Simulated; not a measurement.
Reactions of CH$_{3}$GeNS (`N#C[S][GeH3]`).

Computed with an electronic-structure code on PBE0-D4/def2-TZVP structures; ΔE is electronic, products minus reactants. CBS: MP2 limit from def2 TZ/QZ plus the TZ coupled-cluster correction, frozen cores. This one scheme is used for every species. Double bonds are as drawn, so ΔE can hold a change between cis and trans. For Ge outer-core shells are correlated without core-valence functions, which leaves a few kJ/mol of doubt a bond. Scalar relativity is left out up to krypton. One conformer a species, not always the lowest.

```
                                                                          reaction  CCSD/CBS(def2) (kcal/mol)  CCSD(T)/CBS(def2) (kcal/mol)
                   `N#C[S][GeH3]` + `CO[SiH2]OC` → `CO[SiH](C#N)OC` + `[SH][GeH3]`                      -18.9                         -17.9
`N#C[S][GeH3]` + `O[SiH](O)/C=C/[SiH3]` → `O[SiH](O)/C=[CH]\[GeH3]` + `N#CS[SiH3]`                        1.8                           1.5
                   `N#C[S][GeH3]` + `[OH][AlH2]` → `N#[C][AlH][OH]` + `[SH][GeH3]`                      -26.4                         -25.4
                   `N#C[S][GeH3]` + `CB(C)[SiH3]` → `C[B](C)[GeH3]` + `N#CS[SiH3]`                       -5.4                          -5.4
                 `N#C[S][GeH3]` + `N=C(N)[SiH3]` → `N=[C](N)[GeH3]` + `N#CS[SiH3]`                        0.0                          -0.1
       `N#C[S][GeH3]` + `C[SiH2]N(C)[SiH3]` → `C[N]([SiH3])[GeH3]` + `C[SiH2]SC#N`                        7.3                           7.0
                                  2 `N#C[S][GeH3]` → `[GeH3][S][GeH3]` + `N#CSC#N`                        9.4                           9.3
```

Largest T1 diagnostic: 0.016, for `N#CSC#N`.

Wall times of runs on species here (5 to 16 atoms): PBE0-D4/def2-TZVP relaxation (18 runs), 2.9 s to 3 min each on 2 to 4 threads, plus one NVIDIA H100 GPU for 4 of the runs; PBE0-D4/def2-TZVP vibrational analysis (13 runs), 22 s to 9.5 min each on 2 to 4 threads, plus one NVIDIA H100 GPU for one of the runs. They ran on various AMD EPYC, Arm Neoverse and Intel Xeon processors (where recorded). Some hosts and some GPUs were shared, and the program was a development build.
